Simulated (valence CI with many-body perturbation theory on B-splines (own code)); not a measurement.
Values are calculated unless marked as measured or tabulated.
# Energy levels of Es⁵⁹⁺

Level of theory: configuration interaction combined with many-body perturbation theory (CI+MBPT): four valence electrons over a frozen Dirac-Fock core [Kr], radial functions for each j: 7 s, 7 p, 8 d, 6 f, 4 g, 1 h, with the one-electron correlation potential Σ1, the two-electron term Σ2, the three-electron term Σ3, Breit, model QED; selected CI, second order for the rest, scaled by the run's own slope (own B-spline code, finite nucleus).

The last digits are not significant, and no measured levels were compared; by estimate large intervals hold to a few tenths of a per cent, small ones and those within an open d or f shell to about a per cent. The list stops below the first excitations out of the core. Only levels of the ground parity were solved; by the run's estimate the other parity begins above the list, which can be wrong where configurations are misplaced.

Levels 1 to 19 of 19, with energies above the lowest level, (4d3/2^4) J=0. "Leading %" is the weight of the configuration and term that name the level; weights of strongly mixed levels are sums over their largest components and can fall short, so below about 35 % the name and the second component can differ from the true leading terms, or belong to a minority configuration. In the jj column 3d3/2^4 stands for four electrons in 3d with j = 3/2.

| No. | Configuration | Term | J | E (cm⁻¹) | Leading % | g | Second component | Leading jj |
| --- | --- | --- | --- | --- | --- | --- | --- | --- |
| 1 | 4d⁴ | ³P | 0 | 0 | 61 |  | 22 % 4d⁴ ⁵D | 4d3/2^4 (100 %) |
| 2 | 4d⁴ | ⁵D | 1 | 640560 | 53 | 1.492 | 47 % 4d⁴ ³P | 4d3/2^3 4d5/2 (100 %) |
| 3 | 4d⁴ | ³F | 4 | 700850 | 27 | 1.049 | 27 % 4d⁴ ¹G | 4d3/2^3 4d5/2 (100 %) |
| 4 | 4d⁴ | ⁵D | 2 | 718100 | 23 | 1.169 | 21 % 4d⁴ ¹D | 4d3/2^3 4d5/2 (99 %) |
| 5 | 4d⁴ | ³F | 3 | 731640 | 32 | 1.089 | 20 % 4d⁴ ³G | 4d3/2^3 4d5/2 (99 %) |
| 6 | 4d⁴ | ⁵D | 2 | 1320200 | 61 | 1.346 | 15 % 4d⁴ ³P | 4d3/2^2 4d5/2^2 (99 %) |
| 7 | 4d⁴ | ⁵D | 0 | 1323400 | 68 |  | 25 % 4d⁴ ¹S | 4d3/2^2 4d5/2^2 (99 %) |
| 8 | 4d⁴ | ³H | 4 | 1340600 | 41 | 1.131 | 31 % 4d⁴ ⁵D | 4d3/2^2 4d5/2^2 (100 %) |
| 9 | 4d⁴ | ⁵D | 3 | 1347400 | 47 | 1.195 | 26 % 4d⁴ ³G | 4d3/2^2 4d5/2^2 (99 %) |
| 10 | 4d⁴ | ³H | 5 | 1366700 | 65 | 1.082 | 35 % 4d⁴ ³G | 4d3/2^2 4d5/2^2 (100 %) |
| 11 | 4d⁴ | ¹I | 6 | 1383800 | 57 | 1.063 | 43 % 4d⁴ ³H | 4d3/2^2 4d5/2^2 (100 %) |
| 12 | 4d⁴ | ³D | 1 | 1391300 | 47 | 1.022 | 37 % 4d⁴ ³P | 4d3/2^2 4d5/2^2 (99 %) |
| 13 | 4d⁴ | ³F | 3 | 1401800 | 45 | 1.038 | 24 % 4d⁴ ³G | 4d3/2^2 4d5/2^2 (99 %) |
| 14 | 4d⁴ | ³G | 4 | 1410100 | 50 | 1.032 | 42 % 4d⁴ ¹G | 4d3/2^2 4d5/2^2 (99 %) |
| 15 | 4d⁴ | ³F | 2 | 1416900 | 35 | 1.063 | 29 % 4d⁴ ³P | 4d3/2^2 4d5/2^2 (99 %) |
| 16 | 4d⁴ | ³F | 2 | 1476300 | 55 | 0.955 | 27 % 4d⁴ ³P | 4d3/2^2 4d5/2^2 (99 %) |
| 17 | 4d⁴ | ³F | 4 | 1499800 | 64 | 1.167 | 31 % 4d⁴ ¹G | 4d3/2^2 4d5/2^2 (99 %) |
| 18 | 4d⁴ | ¹D | 2 | 1563300 | 54 | 1.077 | 22 % 4d⁴ ³P | 4d3/2^2 4d5/2^2 (99 %) |
| 19 | 4d⁴ | ¹S | 0 | 1647200 | 59 |  | 40 % 4d⁴ ³P | 4d3/2^2 4d5/2^2 (98 %) |

The ionisation energy to 4d³ ²D3/2 of the next ion comes out as 3867.4 eV (NIST: 3866 ± 7 eV (theoretical)). All 19 levels together are meant to be complete up to 1669100 cm⁻¹.

Run time: the calculation behind this took 48 s of wall time on one thread of Arm Neoverse V1. The host was shared with other jobs, which can slow a run.
